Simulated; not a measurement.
Lv, configuration [Rn] 5f14 6d8 7s2 7p6 (a chosen configuration; the ground configuration is not known). Method: Dirac Kohn-Sham, PBE, spin-unpolarised, spherical densities, point nucleus; open shells fill j = l - 1/2 first; computed with a radial shooting solver on a logarithmic mesh with Libxc functionals.

Unscreened Slater integrals over Kohn-Sham orbitals (cm^-1). Large and small components are both included.

| integral | value |
|---|---|
| F0(7p3/2,7p3/2) | 65077 |
| F2(7p3/2,7p3/2) | 35060 |
| F0(7p3/2,7p1/2) | 74001 |
| G2(7p3/2,7p1/2) | 31317 |
| F0(7p3/2,7s1/2) | 76981 |
| G1(7p3/2,7s1/2) | 30209 |
| F0(7p3/2,6d5/2) | 80460 |
| F2(7p3/2,6d5/2) | 26224 |
| G1(7p3/2,6d5/2) | 9413.6 |
| G3(7p3/2,6d5/2) | 8079.0 |
| F0(7p1/2,7p1/2) | 90075 |
| F0(7p1/2,7s1/2) | 96520 |
| G1(7p1/2,7s1/2) | 64911 |
| F0(7p1/2,6d5/2) | 104990 |
| G3(7p1/2,6d5/2) | 24332 |
| F0(7s1/2,7s1/2) | 105000 |
| F0(7s1/2,6d5/2) | 117250 |
| G2(7s1/2,6d5/2) | 41436 |
| F0(6d5/2,6d5/2) | 140240 |
| F2(6d5/2,6d5/2) | 75697 |
| F4(6d5/2,6d5/2) | 51457 |

Timing: the calculation behind this took 0.28 s (wall time) on one thread (processor not recorded).
